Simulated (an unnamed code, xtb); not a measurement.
## Ranking isomers of C3H8O4Si

4 gas-phase structures of C3H8O4Si, from a drawn sample of its isomers (lower ones may exist). Each was relaxed with GFN2-xTB; where two conformers were screened, the lower at r2SCAN-D4/def2-SVP is listed:

A. `CO[Si]1(O)OCCO1`, a singlet
B. `CO[SiH](OC)OC=O`, a singlet
C. `C[C@H](C=O)O[SiH](O)O`, a singlet
D. `CO[SiH2]OC(=O)OC`, a singlet

Make a reasoned guess at their ranking by r2SCAN-D4/def2-SVP single-point energy.

Calculated order at r2SCAN-D4/def2-SVP: A (0.0), C (75.2), B (103.9), D (175.6) kJ/mol.

Energies above the lowest of each column, in kJ/mol; the last columns are at B3LYP-D3(BJ)/def2-SVP geometries and were run for some of them only (a dash: not run or not comparable):

```csv
structure,GFN2-xTB,HF/STO-3G,r2SCAN-D4/def2-SVP,B3LYP-D3(BJ)/def2-SVP,CCSD(T)/def2-SVP + ΔMP2/def2-TZVPP
A,0.0,0.0,0.0,0.0,0.0
C,115.4,231.4,75.2,66.2,86.1
B,98.2,175.8,103.9,87.7,136.9
D,113.7,191.0,175.6,–,–
```

Every level run on A puts it lowest or level with the lowest. Flexible structures stand in one conformer each, not always the lowest. Frequencies (GFN2-xTB) were run for A, B, C alone. The ΔMP2 step shifts differences by up to 44.7 kJ/mol, which makes them less sure. ΔMP2 is the change of the MP2 energy from the smaller to the larger basis.

Over these structures GFN2-xTB departs from r2SCAN-D4/def2-SVP by 27.5 kJ/mol on average once a common shift is removed. The r2SCAN-D4/def2-SVP energy: about 2.5 s on a shared host (unnamed code).

Hardware used for the timed runs behind this: 4 threads of Arm Neoverse V1. The machines were shared with other jobs. The unnamed code was a development build.
